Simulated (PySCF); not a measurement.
## Cost of excited-state runs on SMILES C#CC/C=C(/C)CC=C, C9H12

Molfile (atoms numbered from 1):
```
C9H12
     RDKit          3D

 21 20  0  0  0  0  0  0  0  0999 V2000
    3.9327   -0.9428    0.3212 C   0  0  0  0  0  0  0  0  0  0  0  0
    2.9624   -0.7028   -0.3364 C   0  0  0  0  0  0  0  0  0  0  0  0
    1.7738   -0.3728   -1.1028 C   0  0  0  0  0  0  0  0  0  0  0  0
    1.0755    0.8039   -0.4767 C   0  0  0  0  0  0  0  0  0  0  0  0
   -0.0236    0.7729    0.2652 C   0  0  0  0  0  0  0  0  0  0  0  0
   -0.6296    2.0250    0.8243 C   0  0  0  0  0  0  0  0  0  0  0  0
   -0.8018   -0.4823    0.5809 C   0  0  0  0  0  0  0  0  0  0  0  0
   -1.8903   -0.6734   -0.4329 C   0  0  0  0  0  0  0  0  0  0  0  0
   -3.1805   -0.6481   -0.1579 C   0  0  0  0  0  0  0  0  0  0  0  0
    4.7862   -1.1669    0.8881 H   0  0  0  0  0  0  0  0  0  0  0  0
    2.0762   -0.1147   -2.1231 H   0  0  0  0  0  0  0  0  0  0  0  0
    1.1245   -1.2491   -1.1518 H   0  0  0  0  0  0  0  0  0  0  0  0
    1.5700    1.7524   -0.6443 H   0  0  0  0  0  0  0  0  0  0  0  0
   -0.6089    1.9988    1.9140 H   0  0  0  0  0  0  0  0  0  0  0  0
   -1.6715    2.1031    0.5142 H   0  0  0  0  0  0  0  0  0  0  0  0
   -0.0945    2.9094    0.4879 H   0  0  0  0  0  0  0  0  0  0  0  0
   -1.2414   -0.3938    1.5758 H   0  0  0  0  0  0  0  0  0  0  0  0
   -0.1414   -1.3518    0.5775 H   0  0  0  0  0  0  0  0  0  0  0  0
   -1.5519   -0.8106   -1.4520 H   0  0  0  0  0  0  0  0  0  0  0  0
   -3.5434   -0.5072    0.8476 H   0  0  0  0  0  0  0  0  0  0  0  0
   -3.9314   -0.7776   -0.9192 H   0  0  0  0  0  0  0  0  0  0  0  0
  1  2  3  0
  2  3  1  0
  3  4  1  0
  4  5  2  0
  5  6  1  0
  5  7  1  0
  7  8  1  0
  8  9  2  0
  1 10  1  0
  3 11  1  0
  3 12  1  0
  4 13  1  0
  6 14  1  0
  6 15  1  0
  6 16  1  0
  7 17  1  0
  7 18  1  0
  8 19  1  0
  9 20  1  0
  9 21  1  0
M  END
```

PySCF with density fitting, on 1 thread of an Intel Xeon Platinum 8375C, shared host. Command: `OMP_NUM_THREADS=1 python excited_run.py task.json out`

**Question.** How long does each of these runs take, and how much memory?
- magnetisability and related constants, HF/ANO-RCC-VDZP; guess vsap
- magnetisability and related constants, PBE0/pcSseg-1; usual settings

**Answer.** 
```csv
run,level,basis functions,wall time,peak memory (GiB)
magnetisability and related constants,HF/ANO-RCC-VDZP,186,63 s,1
magnetisability and related constants,PBE0/pcSseg-1,213,44 s,1
```
Times from a shared host are rough.
